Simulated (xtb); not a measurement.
xtb input (GFN1-xTB):

```bash
xtb mol.xyz --gfn 1 --sp --chrg -1 --uhf 0
```
mol.xyz:
```
5

N     -1.15644893     0.10559007     0.10949204
C      0.14327585     0.27480002    -0.02643780
O      1.03921952    -0.59683604    -0.07594837
H     -1.57929984     1.03526068     0.10968394
H      0.50103112     1.35149704    -0.10991451
```

Output:

```
-----------------------------------------------------------
     |                   =====================                   |
     |                           x T B                           |
     |                   =====================                   |
     |                         S. Grimme                         |
     |          Mulliken Center for Theoretical Chemistry        |
     |                    University of Bonn                     |
      -----------------------------------------------------------

   xtb is free software: you can redistribute it and/or modify it under
   the terms of the GNU Lesser General Public License as published by
   the Free Software Foundation, either version 3 of the License, or
   (at your option) any later version.

   xtb is distributed in the hope that it will be useful,
   but WITHOUT ANY WARRANTY; without even the implied warranty of
   MERCHANTABILITY or FITNESS FOR A PARTICULAR PURPOSE.  See the
   GNU Lesser General Public License for more details.

   Cite this work as:
   * C. Bannwarth, E. Caldeweyher, S. Ehlert, A. Hansen, P. Pracht,
     J. Seibert, S. Spicher, S. Grimme, WIREs Comput. Mol. Sci., 2020, 11,
     e01493. DOI: 10.1002/wcms.1493

   for GFN2-xTB:
   * C. Bannwarth, S. Ehlert and S. Grimme., J. Chem. Theory Comput., 2019,
     15, 1652-1671. DOI: 10.1021/acs.jctc.8b01176
   for GFN1-xTB:
   * S. Grimme, C. Bannwarth, P. Shushkov, J. Chem. Theory Comput., 2017,
     13, 1989-2009. DOI: 10.1021/acs.jctc.7b00118
   for GFN0-xTB:
   * P. Pracht, E. Caldeweyher, S. Ehlert, S. Grimme, ChemRxiv, 2019, preprint.
     DOI: 10.26434/chemrxiv.8326202.v1
   for GFN-FF:
   * S. Spicher and S. Grimme, Angew. Chem. Int. Ed., 2020, 59, 15665-15673.
     DOI: 10.1002/anie.202004239

   for ALPB and GBSA implicit solvation:
   * S. Ehlert, M. Stahn, S. Spicher, S. Grimme, J. Chem. Theory Comput.,
     2021, 17, 4250-4261. DOI: 10.1021/acs.jctc.1c00471

   for ddCOSMO and CPCM-X implicit solvation:
   * M. Stahn, S. Ehlert, S. Grimme, J. Phys. Chem. A,
     2023, XX, XXXX-XXXX. DOI: 10.1021/acs.jpca.3c04382

   for DFT-D4:
   * E. Caldeweyher, C. Bannwarth and S. Grimme, J. Chem. Phys., 2017,
     147, 034112. DOI: 10.1063/1.4993215
   * E. Caldeweyher, S. Ehlert, A. Hansen, H. Neugebauer, S. Spicher,
     C. Bannwarth and S. Grimme, J. Chem. Phys., 2019, 150, 154122.
     DOI: 10.1063/1.5090222
   * E. Caldeweyher, J.-M. Mewes, S. Ehlert and S. Grimme, Phys. Chem. Chem. Phys.
     2020, 22, 8499-8512. DOI: 10.1039/D0CP00502A

   for sTDA-xTB:
   * S. Grimme and C. Bannwarth, J. Chem. Phys., 2016, 145, 054103.
     DOI: 10.1063/1.4959605

   in the mass-spec context:
   * V. Asgeirsson, C. Bauer and S. Grimme, Chem. Sci., 2017, 8, 4879.
     DOI: 10.1039/c7sc00601b
   * J. Koopman and S. Grimme, ACS Omega 2019, 4, 12, 15120-15133.
     DOI: 10.1021/acsomega.9b02011

   for metadynamics refer to:
   * S. Grimme, J. Chem. Theory Comput., 2019, 155, 2847-2862
     DOI: 10.1021/acs.jctc.9b00143

   for SPH calculations refer to:
   * S. Spicher and S. Grimme, J. Chem. Theory Comput., 2021, 17, 1701-1714
     DOI: 10.1021/acs.jctc.0c01306

   for ONIOM refer to:
   * C. Plett, A. Katbashev, S. Ehlert, S. Grimme, M. Bursch,
     Phys. Chem. Chem. Phys., 2023, 25, 17860-17868. DOI: 10.1039/D3CP02178E

   for DIPRO refer to:
   * J. Kohn, N. Gildemeister, S. Grimme, D. Fazzi, A. Hansen,
     J. Chem. Phys., 2023, just accepted.

   for PTB refer to:
   * S. Grimme, M. Mueller, A. Hansen, J. Chem. Phys., 2023, 158, 124111.
     DOI: 10.1063/5.0137838

   with help from (in alphabetical order)
   P. Atkinson, C. Bannwarth, F. Bohle, G. Brandenburg, E. Caldeweyher
   M. Checinski, S. Dohm, S. Ehlert, S. Ehrlich, I. Gerasimov, C. Hölzer
   A. Katbashev, J. Kohn, J. Koopman, C. Lavigne, S. Lehtola, F. März, M. Müller,
   F. Musil, H. Neugebauer, J. Pisarek, C. Plett, P. Pracht, F. Pultar,
   J. Seibert, P. Shushkov, S. Spicher, M. Stahn, M. Steiner, T. Strunk,
   J. Stückrath, T. Rose, and J. Unsleber

   ID    Z sym.   atoms
    1    7 N      1
    2    6 C      2
    3    8 O      3
    4    1 H      4, 5

           -------------------------------------------------
          |                Calculation Setup                |
           -------------------------------------------------

           -------------------------------------------------
          |                 G F N 1 - x T B                 |
           -------------------------------------------------

        Reference                      10.1021/acs.jctc.7b00118
      * Hamiltonian:
        H0-scaling (s, p, d)           1.850000    2.250000    2.000000
        zeta-weighting                 0.000000
      * Dispersion:
        s8                             2.400000
        a1                             0.630000
        a2                             5.000000
        s9                             0.000000
      * Repulsion:
        kExp                           1.500000
        rExp                           1.000000
      * Coulomb:
        alpha                          2.000000
        third order                    atomic
        anisotropic                    false
      * Halogen bond correction:
        rad-scale                      1.300000
        damping                        0.440000

          ...................................................
          :                      SETUP                      :
          :.................................................:
          :  # basis functions                  16          :
          :  # atomic orbitals                  16          :
          :  # shells                           10          :
          :  # electrons                        18          :
          :  # halogen bonds                     0          :
          :  max. iterations                   250          :
          :  Hamiltonian                  GFN1-xTB          :
          :  restarted?                      false          :
          :  GBSA solvation                  false          :
          :  PC potential                    false          :
          :  electronic temp.          300.0000000     K    :
          :  accuracy                    1.0000000          :
          :  -> integral cutoff          0.2500000E+02      :
          :  -> integral neglect         0.1000000E-07      :
          :  -> SCF convergence          0.1000000E-05 Eh   :
          :  -> wf. convergence          0.2000000E-04 e    :
          :  Broyden damping             0.4000000          :
          :  net charge                         -1          :
          :  unpaired electrons                  0          :
          ...................................................

 iter      E             dE          RMSdq      gap      omega  full diag
   1    -11.2987696 -0.112988E+02  0.828E+00    5.97       0.0  T
   2    -11.3637544 -0.649848E-01  0.475E+00    4.99       1.0  T
   3    -11.3642833 -0.528881E-03  0.207E+00    5.31       1.0  T
   4    -11.3654026 -0.111938E-02  0.179E-01    5.13       1.0  T
   5    -11.3655527 -0.150009E-03  0.359E-02    5.17       1.2  T
   6    -11.3655563 -0.363040E-05  0.403E-03    5.16      11.1  T
   7    -11.3655564 -0.740584E-07  0.770E-04    5.16      58.1  T
   8    -11.3655564 -0.143621E-08  0.576E-04    5.16      77.6  T
   9    -11.3655564 -0.141939E-08  0.823E-05    5.16     543.5  T
  10    -11.3655564 -0.198490E-10  0.401E-07    5.16  100000.0  T

   *** convergence criteria satisfied after 10 iterations ***

         #    Occupation            Energy/Eh            Energy/eV
      -------------------------------------------------------------
         1        2.0000           -0.4843021             -13.1785
       ...           ...                  ...                  ...
         3        2.0000           -0.3505060              -9.5378
         4        2.0000           -0.3188238              -8.6756
         5        2.0000           -0.2756640              -7.5012
         6        2.0000           -0.2566038              -6.9825
         7        2.0000           -0.1916168              -5.2142
         8        2.0000           -0.1455706              -3.9612
         9        2.0000           -0.1434359              -3.9031 (HOMO)
        10                          0.0463240               1.2605 (LUMO)
        11                          0.1248317               3.3968
        12                          0.1625560               4.4234
        13                          0.4454592              12.1216
        14                          0.5954518              16.2031
       ...                                ...                  ...
        16                          0.9025604              24.5599
      -------------------------------------------------------------
                  HL-Gap            0.1897599 Eh            5.1636 eV
             Fermi-level           -0.0485560 Eh           -1.3213 eV

 SCC (total)                   0 d,  0 h,  0 min,  0.002 sec
 SCC setup                      ...        0 min,  0.000 sec (  2.793%)
 Dispersion                     ...        0 min,  0.000 sec (  1.526%)
 classical contributions        ...        0 min,  0.000 sec (  0.631%)
 integral evaluation            ...        0 min,  0.000 sec ( 22.457%)
 iterations                     ...        0 min,  0.001 sec ( 34.284%)
 molecular gradient             ...        0 min,  0.001 sec ( 33.554%)
 printout                       ...        0 min,  0.000 sec (  4.496%)

         :::::::::::::::::::::::::::::::::::::::::::::::::::::
         ::                     SUMMARY                     ::
         :::::::::::::::::::::::::::::::::::::::::::::::::::::
         :: total energy             -11.281256121261 Eh    ::
         :: gradient norm              0.019698755426 Eh/a0 ::
         :: HOMO-LUMO gap              5.163628359507 eV    ::
         ::.................................................::
         :: SCC energy               -11.365556361519 Eh    ::
         :: -> electrostatic           0.234613182977 Eh    ::
         :: repulsion energy           0.085104189502 Eh    ::
         :: dispersion energy         -0.000803949244 Eh    ::
         :: halogen bond corr.         0.000000000000 Eh    ::
         :: add. restraining           0.000000000000 Eh    ::
         :: total charge              -1.000000000000 e     ::
         :::::::::::::::::::::::::::::::::::::::::::::::::::::

           -------------------------------------------------
          |                Property Printout                |
           -------------------------------------------------

    * Orbital Energies and Occupations

         #    Occupation            Energy/Eh            Energy/eV
      -------------------------------------------------------------
         1        2.0000           -0.4843021             -13.1785
         2        2.0000           -0.4780980             -13.0097
         3        2.0000           -0.3505060              -9.5378
         4        2.0000           -0.3188238              -8.6756
         5        2.0000           -0.2756640              -7.5012
         6        2.0000           -0.2566038              -6.9825
         7        2.0000           -0.1916168              -5.2142
         8        2.0000           -0.1455706              -3.9612
         9        2.0000           -0.1434359              -3.9031 (HOMO)
        10                          0.0463240               1.2605 (LUMO)
        11                          0.1248317               3.3968
        12                          0.1625560               4.4234
        13                          0.4454592              12.1216
        14                          0.5954518              16.2031
        15                          0.6467062              17.5978
        16                          0.9025604              24.5599
Note: The following floating-point exceptions are signalling: IEEE_DENORMAL
normal termination of xtb
      -------------------------------------------------------------
                  HL-Gap            0.1897599 Eh            5.1636 eV
             Fermi-level           -0.0485560 Eh           -1.3213 eV

  Mulliken/CM5 charges         n(s)   n(p)   n(d)
     1N    -0.68891 -0.96250   1.542  4.147  0.000
     2C     0.42610  0.48906   0.963  2.611  0.000
     3O    -0.72332 -0.76608   1.748  4.975  0.000
     4H     0.10412  0.29011   0.896  0.000  0.000
     5H    -0.11799 -0.05059   1.118  0.000  0.000

Wiberg/Mayer (AO) data.
largest (>0.10) Wiberg bond orders for each atom

 ---------------------------------------------------------------------------
     #   Z sym  total        # sym  WBO       # sym  WBO       # sym  WBO
 ---------------------------------------------------------------------------
     1   7 N    2.799 --     2 C    1.557     4 H    1.005     3 O    0.217
     2   6 C    3.942 --     1 N    1.557     3 O    1.456     5 H    0.921
     3   8 O    1.731 --     2 C    1.456     1 N    0.217
     4   1 H    1.034 --     1 N    1.005
     5   1 H    1.000 --     2 C    0.921
 ---------------------------------------------------------------------------

Topologies differ in total number of bonds
Writing topology from bond orders to xtbtopo.mol

 dipole moment from electron density (au)
     X       Y       Z
  -0.2521   1.5005  -0.0422  total (Debye):    3.869

           -------------------------------------------------
          | TOTAL ENERGY              -11.281256121261 Eh   |
          | GRADIENT NORM               0.019698755426 Eh/α |
          | HOMO-LUMO GAP               5.163628359507 eV   |
           -------------------------------------------------

------------------------------------------------------------------------
------------------------------------------------------------------------
 total:
 SCF:
```
